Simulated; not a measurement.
Species: Ca4+. Configuration: [Ne] 3s2 3p4 (the NIST ground configuration). Calculated with a radial shooting solver on a logarithmic mesh with Libxc functionals: scalar-relativistic Kohn-Sham, PBE, spin-unpolarised, spherical densities, point nucleus.

Local quantities along the radius. ELF = 1/(1 + alpha^2) is the electron localisation function; alpha = (tau - tau_W)/tau_unif compares the Pauli kinetic energy density with that of the uniform gas; r v_xc is r times the local exchange-correlation potential (hartree bohr). tau is taken from the large components.

r (bohr),ELF,alpha,r v_xc
0.002501,1.000,0.01286,-0.07915
0.00323,1.000,0.01310,-0.09040
0.004173,1.000,0.01357,-0.1050
0.00539,1.000,0.01433,-0.1234
0.006963,1.000,0.01548,-0.1466
0.008995,1.000,0.01720,-0.1751
0.01162,1.000,0.01979,-0.2096
0.01501,0.999,0.02380,-0.2504
0.01954,0.999,0.03054,-0.2988
0.02525,0.998,0.04186,-0.3504
0.03261,0.996,0.06291,-0.4037
0.04212,0.989,0.1060,-0.4537
0.05441,0.960,0.2042,-0.4936
0.07029,0.834,0.4459,-0.5174
0.0908,0.501,0.9976,-0.5257
0.1173,0.264,1.670,-0.5251
0.1515,0.325,1.442,-0.5832
0.1957,0.618,0.7869,-0.7264
0.2528,0.817,0.4733,-0.8383
0.3266,0.853,0.4147,-0.8698
0.4218,0.688,0.6728,-0.7981
0.5449,0.181,2.130,-0.6794
0.7039,0.169,2.220,-0.6516
0.9093,0.714,0.6332,-0.8672
1.184,0.872,0.3825,-0.9131
1.529,0.799,0.5019,-0.7575
1.976,0.477,1.047,-0.5581
2.552,0.079,3.424,-0.4445
3.297,0.003,19.33,-0.2258
4.258,0.000,215.4,-0.07096

On this mesh the ELF has minima near r = 0.13, 0.62 bohr, which separate the shells, and maxima near 0.33 (0.85), 1.2 (0.87).

Time and hardware: the calculation behind this took 0.07 s (wall time) on one thread (processor not recorded).
